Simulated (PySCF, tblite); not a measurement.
Isomers of C4H13NSi3. Computed values, GFN2-xTB/tblite, gas phase, harmonic and unscaled. Against measured fundamentals such values can be off by several per cent, at times by over 20. Modes of hydrogen on silicon can be 10 to 20 % off. One conformer each.

Electronic energies: PBE0/pcSseg-1 single points on the GFN2-xTB geometries (PySCF, gas phase).

```
                       SMILES  electronic energy, lowest = 0 (kcal/mol)
 [SiH3]/C=C/[Si@H]1CC[SiH2]N1                                       8.0
 NCC1=C[SiH2]C1([SiH3])[SiH3]                                      63.1
C=C(C)[Si@@H]1N[SiH2]C[SiH2]1                                       0.0
```

Question: How do GFN2-xTB zero-point energies change the relative energies?

Answer: 
```json
{"SMILES": "C=C(C)[Si@@H]1N[SiH2]C[SiH2]1", "ZPE (kcal/mol)": "96.0", "of it from modes above 1550 cm⁻¹": "53.1", "electronic (kcal/mol)": "0.0", "with ZPE, lowest = 0 (kcal/mol)": "0.0", "lowest mode (cm⁻¹)": "34", "rings": "1"}
{"SMILES": "[SiH3]/C=C/[Si@H]1CC[SiH2]N1", "ZPE (kcal/mol)": "94.8", "of it from modes above 1550 cm⁻¹": "52.0", "electronic (kcal/mol)": "8.0", "with ZPE, lowest = 0 (kcal/mol)": "6.8", "lowest mode (cm⁻¹)": "24", "rings": "1"}
{"SMILES": "NCC1=C[SiH2]C1([SiH3])[SiH3]", "ZPE (kcal/mol)": "91.7", "of it from modes above 1550 cm⁻¹": "52.6", "electronic (kcal/mol)": "63.1", "with ZPE, lowest = 0 (kcal/mol)": "58.8", "lowest mode (cm⁻¹)": "37", "rings": "1"}
```

The zero-point energies span 4.3 kcal/mol, from `NCC1=C[SiH2]C1([SiH3])[SiH3]` to `C=C(C)[Si@@H]1N[SiH2]C[SiH2]1`. The order is unchanged.

Question: And how do the electronic energies of GFN2-xTB itself compare?

Answer: `C=C(C)[Si@@H]1N[SiH2]C[SiH2]1` 1.2; `[SiH3]/C=C/[Si@H]1CC[SiH2]N1` 0.0; `NCC1=C[SiH2]C1([SiH3])[SiH3]` 42.9 kcal/mol, lowest = 0. Against the energies above, taken from the same isomer `C=C(C)[Si@@H]1N[SiH2]C[SiH2]1`, the largest difference is 21.4 kcal/mol.

Wall times with 21 atoms in the input: PBE0/pcSseg-1 NMR shielding in PySCF (3 runs), 48 s to 1.8 min each. They ran on one thread of various Arm Neoverse processors. The hosts were shared with other jobs.
